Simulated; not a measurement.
Species: Hf+. Configuration: [Xe] 4f14 5d1 6s1.5 5f0.5 (fractional occupations, a model configuration). Method: Dirac Kohn-Sham, OLYP, spin-unpolarised, spherical densities, point nucleus; open shells fill j = l - 1/2 first; computed with a radial shooting solver on a logarithmic mesh with Libxc functionals.

Normalised radial functions P(r) = r R(r) (large component), r in bohr:

```
   r/bohr * 5p1/2, o 6s1/2 (the largest magnitude, 1.03, reaches the edge; | marks zero, & curves that meet)
 0.003227                             |&
 0.004552                             |&
 0.006369                             |*o
 0.008984                             | &
  0.01267                             |o *
  0.01773                             |o  *
  0.02502                             o     *
  0.03529                           o |      *
  0.04938                          o  |     *
  0.06965                           o | *
  0.09825                        *    |o
   0.1375                    *        |  o
   0.1939                        *    |  o
   0.2735                          o  |      *
   0.3828                        o    |             *
     0.54                             o  *
   0.7616            *                |       o
    1.066  *                          |      o
    1.503        *                o   |
    2.121              o     *        |
    2.968            o              * |
    4.186                  o          *
    5.905                         o   *
    8.262                            o*
    11.65                             &
    16.44                             &
    23.01                             &
    32.45                             &
```

5p1/2: eigenvalue -52.987 eV, 3 radial nodes at r = 0.0765, 0.227, 0.569 bohr, <r> = 1.26 bohr, 90 % of the charge inside 1.84 bohr. 6s1/2: eigenvalue -13.199 eV, 5 radial nodes at r = 0.0227, 0.0904, 0.234, 0.540, 1.35 bohr, <r> = 3.06 bohr, 90 % of the charge inside 4.44 bohr.

The calculation behind this needed 0.49 s of wall time on one thread (processor not recorded).
